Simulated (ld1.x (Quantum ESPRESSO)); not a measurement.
# How hard is this Np TM semilocal potential?

```
Element                 : neptunium
Generator               : ld1.x (Quantum ESPRESSO) 7.5
Type                    : norm-conserving Troullier–Martins (semilocal form)
Functional              : LDA (PZ)
Relativity              : scalar-relativistic
Frozen core             : [Xe] 4f14 5d10
Valence charge          : 15
Reference configuration : 5f4 6s2 6p6 6d2 7s1 7p0
Partial waves           : 6s (bound): rc 1.85 bohr; 6p (bound): rc 2.50 bohr; 6d (bound): rc 3.35 bohr; 5f (bound): rc 1.90 bohr
Local potential         : the f channel
Core correction         : a·sin(br)/r model core inside 1.55 bohr
```

Occupied shells without a wave of their own: 7s. They enter only through the test configuration that unscreens the potential, and ld1.x also counts them in the model core charge.

The pseudo-atom Hamiltonian at the reference potential is diagonalised in spherical Bessel functions j_l(qr) that vanish at 20 bohr, with q² up to the cutoff. All-electron valence levels (Ry): 6s -3.6267, 7s -0.3081, 6p -1.7162, 7p -0.0822, 6d -0.1458, 5f -0.2663.

Question: How do the lowest levels (Ry) of each channel move with the cutoff, and are there ghosts?

Answer:

| cutoff (Ry) | s #1 | s #2 | s #3 | p #1 | p #2 | p #3 | d #1 | d #2 | f #1 | f #2 | Σ f·Δε (mRy) |
| --- | --- | --- | --- | --- | --- | --- | --- | --- | --- | --- | --- |
| 8 | -3.2803 | -0.2864 | 0.0002 | -1.7027 | -0.0837 | 0.0549 | -0.1408 | 0.0493 | 0.0785 | 0.1889 | 2204.2 |
| 15 | -3.5488 | -0.3131 | -0.0036 | -1.7119 | -0.0859 | 0.0541 | -0.1457 | 0.0488 | 0.0785 | 0.1881 | 1575.6 |
| 21 | -3.6015 | -0.3251 | -0.0054 | -1.7157 | -0.0862 | 0.0540 | -0.1457 | 0.0488 | 0.0785 | 0.1874 | 1435.5 |
| 35 | -3.6142 | -0.3263 | -0.0056 | -1.7162 | -0.0862 | 0.0539 | -0.1458 | 0.0488 | 0.0778 | 0.1552 | 1403.2 |
| 50 | -3.6256 | -0.3278 | -0.0059 | -1.7162 | -0.0862 | 0.0539 | -0.1458 | 0.0488 | -0.1365 | 0.0790 | 521.3 |
| 70 | -3.6262 | -0.3279 | -0.0059 | -1.7162 | -0.0862 | 0.0539 | -0.1458 | 0.0488 | -0.2555 | 0.0788 | 44.1 |
| 90 | -3.6267 | -0.3279 | -0.0059 | -1.7162 | -0.0862 | 0.0539 | -0.1458 | 0.0488 | -0.2659 | 0.0788 | 1.7 |
| 120 | -3.6267 | -0.3279 | -0.0059 | -1.7162 | -0.0862 | 0.0539 | -0.1458 | 0.0488 | -0.2662 | 0.0788 | 0.3 |
| 400 | -3.6267 | -0.3279 | -0.0059 | -1.7162 | -0.0862 | 0.0539 | -0.1458 | 0.0488 | -0.2663 | 0.0788 | 0.0 |

Result: no extra level below or beside the all-electron valence levels (s, p, d, f tested); the semilocal form is local in each channel, so this says nothing of the separable form that plane-wave codes build from it; 10 mRy is reached at 80 Ry and 1 mRy at 100 Ry.

ld1.x takes every shell without a wave as core, so the model core holds the 7s electrons as well and exchange and correlation see them twice. This cancels in the reference configuration, but the file is broken for other ones, and its errors say nothing about a proper core correction. 1 of 9 tests not solved or not reliable.

Timing: the calculation behind this took 2.3 s of wall time on one thread (processor not recorded).
